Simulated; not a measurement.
## Energy profile

The step: CH₅ClSi ([CH3][SiH2][Cl]) + HCl → SiH₂Cl₂ ([Cl][SiH2][Cl]) + CH₄; bonds formed: Si1–Cl7, C2–H6; bonds broken: Si1–C2, H6–Cl7 (atoms numbered as in the saddle structure below).

Si1  (-0.929, -0.352, -0.216)
C2  (1.140, 0.022, -0.047)
H3  (-0.546, -1.272, -1.322)
H4  (-1.525, -1.209, 0.820)
Cl5  (-2.039, 0.995, -1.270)
H6  (0.302, 0.583, 0.727)
Cl7  (-0.891, 1.288, 1.730)
H8  (1.825, 0.619, 0.570)
H9  (1.257, 0.351, -1.079)
H10  (1.405, -1.026, 0.087)
(Å)

Electronic energies by CCSD(T) at an estimated basis limit (MP2 extrapolated from triple and quadruple zeta, plus CCSD(T) − MP2 in triple zeta), on PBE0-D4/def2-TZVP structures; CH6Cl2Si, closed shell; no counterpoise correction. Program: an electronic-structure code. Basis: def2-TZVPP and def2-QZVPP. Cores are frozen in the correlated methods. Extrapolation: Hartree–Fock as exp(−7.88 √X), correlation as X^−2.97.

(1) Give the profile in kJ/mol, counted from the separated reactants. (To be estimated.)

T1 diagnostic: at most 0.011.

## Answers

(1) The calculation gives:
| point | kJ/mol |
| --- | --- |
| separated: CH5ClSi (linked as [CH3][SiH2][Cl]; Si1, C2, H3, H4, Cl5, H8, H9, H10; singlet) + HCl (H6, Cl7; singlet) | 0.0 |
| start structure | -13.2 |
| saddle | 187.3 |
| end structure | -101.0 |
| separated: SiH2Cl2 (linked as [Cl][SiH2][Cl]; Si1, H3, H4, Cl5, Cl7; singlet) + CH4 (C2, H6, H8, H9, H10; singlet) | -95.7 |

For scale, one of the runs: CCSD(T)/def2-TZVPP, 241 basis functions, launched by `dft run in.yaml --threads 4 --pin off --events-out ev --progress --plain --max-ram 9574MiB`. Hardware: 4 CPU threads of an Arm Neoverse V2, shared host. Wall time 81 s; peak host memory 4.2 GiB.
